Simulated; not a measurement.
C4H9O (SMILES C[CH]CCO), doublet, geometry from GFN2-xTB. Base run: the program with HF/6-31G.

Here is a job for the program.
Input:
```yaml
crystal:
  periodic: [false, false, false]
  atoms:
    - {symbol: C, position_ang: [2.28811243, 0.28616206, -0.31558826]}
    - {symbol: C, position_ang: [1.27190503, -0.39460311, 0.51432212]}
    - {symbol: C, position_ang: [-0.07710560, -0.69778091, 0.00075619]}
    - {symbol: C, position_ang: [-1.05991591, 0.48761313, 0.19867728]}
    - {symbol: O, position_ang: [-2.36912995, 0.17508575, -0.20083533]}
    - {symbol: H, position_ang: [2.12752838, 0.08732122, -1.37406883]}
    - {symbol: H, position_ang: [2.26006560, 1.37510735, -0.17521720]}
    - {symbol: H, position_ang: [3.29349426, -0.03604893, -0.04225704]}
    - {symbol: H, position_ang: [1.44207918, -0.46003843, 1.57560189]}
    - {symbol: H, position_ang: [-0.03540307, -0.92334365, -1.07001179]}
    - {symbol: H, position_ang: [-0.50525951, -1.55761326, 0.52308445]}
    - {symbol: H, position_ang: [-0.68271558, 1.36377800, -0.34726979]}
    - {symbol: H, position_ang: [-1.12567067, 0.73855423, 1.25909235]}
    - {symbol: H, position_ang: [-2.35905463, -0.07674966, -1.13127557]}
basis:
  gaussian:
    orbitals: 6-31G
hamiltonian:
  xc: hf
magnetization: {spin_polarized: true, initial_magnetization: 1}
```

Each row names what was changed in the base input (with any setting that the change needs).

| change | E (Eh) | SCF-reference <S^2> |
|---|---|---|
| base | -231.42143 | 0.765 |
| functional = B97M-V | -232.90300 | 0.754 |
| functional = wB97X | -232.86491 | 0.755 |
| functional = b3lyp | -232.93025 | 0.754 |
| functional = wB97M-V | -232.80322 | 0.753 |
| functional = B2PLYP | -232.57051 | 0.757 |
| functional = B2GP-PLYP | -232.48404 | 0.758 |
| functional = pbe | -232.62271 | 0.753 |
| functional = revpbe | -232.85627 | 0.753 |
| functional = blyp; dispersion = d3bj | -232.83067 | 0.753 |
| functional = pbe0 | -232.65182 | 0.754 |
| functional = b3lyp5 | -232.77993 | 0.754 |
| functional = PBE0-DH | -232.58961 | 0.756 |

Totals shift with the method and basis; they matter in differences.
